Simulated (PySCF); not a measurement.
## At⁷⁶⁺: fine-structure interval

At⁷⁶⁺ [He] 2s2 2p5 [2p1/2^2 2p3/2^3, M_J = 3/2] → At⁷⁶⁺ [He] 2s2 2p5 [2p1/2^1 2p3/2^4, M_J = 1/2], as a difference of total energies. Computed with PySCF 2.14 in an even-tempered Gaussian basis (16 s from 67 bohr⁻², ratio 2.4; 13 p from 87 bohr⁻², ratio 2.4; 5 d from 300 bohr⁻², ratio 2.6; 4 f from 450 bohr⁻², ratio 2.6), with the two-component X2C-1e Hamiltonian. Correlated levels: nothing frozen; the 22 highest virtual spinors dropped. "Screened" scales the spin-orbit matrix elements by Boettger's factors to mimic the two-electron term; Breit and QED terms are absent.

```csv
method,fine-structure interval (cm⁻¹)
GHF (screened spin-orbit),21675000
GMP2 (screened spin-orbit),21677000
GHF (bare spin-orbit),22290000
```
